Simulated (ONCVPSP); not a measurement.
Configuration tests for Rh (ONCV)

rhodium (Rh), optimised norm-conserving Vanderbilt (ONCV), made with ONCVPSP 4.0.1 (LDA (Perdew-Zunger), scalar-relativistic). Core [Ar] 3d10, reference 4s2 4p6 4d8.5 5s0.5. Waves: 4s+5s: rc 1.70 bohr, ncon 3, nbas 8, qcut 6.6 1/bohr, 3 projectors, debl 3.4 Ha; 4p: rc 1.05 bohr, ncon 5, nbas 8, qcut 6.4 1/bohr, 3 projectors, debl 2 Ha; 4d: rc 1.70 bohr, ncon 4, nbas 8, qcut 9.4 1/bohr, 2 projectors, debl 2.4 Ha. Local part: polynomial inside 1.00 bohr (lpopt 3, dvloc0 6 Ha). Core correction: Teter function, parameters optimised by the program.

Energies are relative to the spin-unpolarised reference configuration 4s2 4p6 4d8.5 5s0.5; without spin polarisation the order of configurations can differ from experiment.

| valence configuration | charge | ΔE all-electron (eV) | error AE − PS (meV) |
| --- | --- | --- | --- |
| 4s2 4p6 4d8 5s1 | 0 | 0.592 | 0.0 |
| 4s2 4p6 4d8 5s0 | +1 | 8.383 | -1.0 |
| 4s2 4p6 4d7 5s0 | +2 | 28.151 | -2.6 |
| 4s1 4p6 4d8 5s1 | +1 | 89.708 | -414 |

Levels in the configuration 4s1 4p6 4d8 5s1:

```
level  all-electron (eV)  pseudo (eV)
   4s            -96.205      -97.016
   4p            -63.808      -63.973
   4d            -17.966      -17.965
   5s            -12.625      -12.665
```

Note: ghosts flagged at negative energy: p at -428.8 eV; GHOST(+) flags only above 600 eV. A true bound ghost makes a file unfit for plane-wave use.

Cost: the ONCVPSP run behind this took 9.2 s of wall time on one thread (processor not recorded). Command: `oncvpsp.x < Rh.dat > Rh.out`.
